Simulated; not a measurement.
Results of a calculation; reference values are marked as such.
Mg IV, configuration [He] 2s1.75 2p5 3s0.25 (fractional occupations, a model configuration).

Code: a radial shooting solver on a logarithmic mesh with Libxc functionals. Model: Dirac Kohn-Sham, exchange-only B88, spin-unpolarised, spherical densities, finite nucleus; open shells fill j = l - 1/2 first; Fermi nuclear charge, rms radius 3.057 fm.

Energy parts (hartree):
| part | energy |
|---|---|
| total | -195.32054 |
| kinetic | 195.97396 |
| electron-nucleus | -451.99444 |
| Hartree | 75.26364 |
| exchange | -14.56371 |

Orbitals (lengths in bohr, moments of r in powers of bohr; r(90%) holds 90 % of the orbital's charge):
| orbital | occ. | eigenvalue (hartree) | r(90%) | small-component weight |
|---|---|---|---|---|
| 1s1/2 | 2 | -48.60948 | 0.233 | 1.79e-03 |
| 2s1/2 | 1.75 | -4.83865 | 1.05 | 2.52e-04 |
| 2p1/2 | 2 | -3.65077 | 1.06 | 2.33e-04 |
| 2p3/2 | 3 | -3.63860 | 1.07 | 2.32e-04 |
| 3s1/2 | 0.25 | -1.18524 | 3.14 | 4.77e-05 |

The highest occupied level is 3s1/2 at -32.252 eV. Summed over all electrons, <r^2> = 4.798 bohr^2, which gives a Langevin (diamagnetic) susceptibility term of -3.8 x 10^-6 cm^3/mol. The electron density at the nucleus is 1157 e/bohr^3. The density falls to 0.001 e/bohr^3 at r = 2.66 bohr.

Cost: the calculation behind this took 0.04 s on one thread (processor not recorded).
